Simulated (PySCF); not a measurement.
# A survey of $^{19}$F NMR shifts

Gas phase, non-relativistic Hamiltonian, rapidly exchanging positions averaged, single conformer. PBE0/pcSseg-1 with gauge-including orbitals; GFN2-xTB geometry; PySCF 2.14.

Shieldings were converted by a linear fit to measured shifts: $^{19}$F: δ = 146.13 − 0.903σ +14.6 on sp3 carbon (rms 6.0 ppm, 223 shifts, 7.0 ppm with the 5 outliers that the fit left out vs CFCl3, solution or neat liquid). Occasional misses reach two or three times the rms, and more in compound classes unlike the fitted ones.

(1) Give the $^{19}$F shifts of `C/C(=N\C[SiH3])C(F)(F)F`.

(2) Match the shifts -82.0, -101.6, -133.3, -149.8 ppm to `C=CCn1nc(F)c(SC)n1`, `CO/C=C/OC(F)F`, `Cc1cc(F)ccp1`, `C=CP=C=C(F)C=C`.

Answers

(1) 
```tsv
compound	environment	δ (ppm)
C/C(=N\C[SiH3])C(F)(F)F	fluorine of a CF3 group (×3)	-75.7
```

(2) -82.0: CO/C=C/OC(F)F (fluorine of a CF2 group); -101.6: Cc1cc(F)ccp1 (aryl fluorine); -133.3: C=CP=C=C(F)C=C (vinylic fluorine); -149.8: C=CCn1nc(F)c(SC)n1 (aryl fluorine).

Run times: 5 timed runs behind this (PBE0/pcSseg-1 NMR shielding; inputs of 14 to 19 atoms) needed 18 s to 1.7 min of wall time each (median 47 s), on one thread of various Intel Xeon processors (where recorded). Some hosts were shared with other jobs.
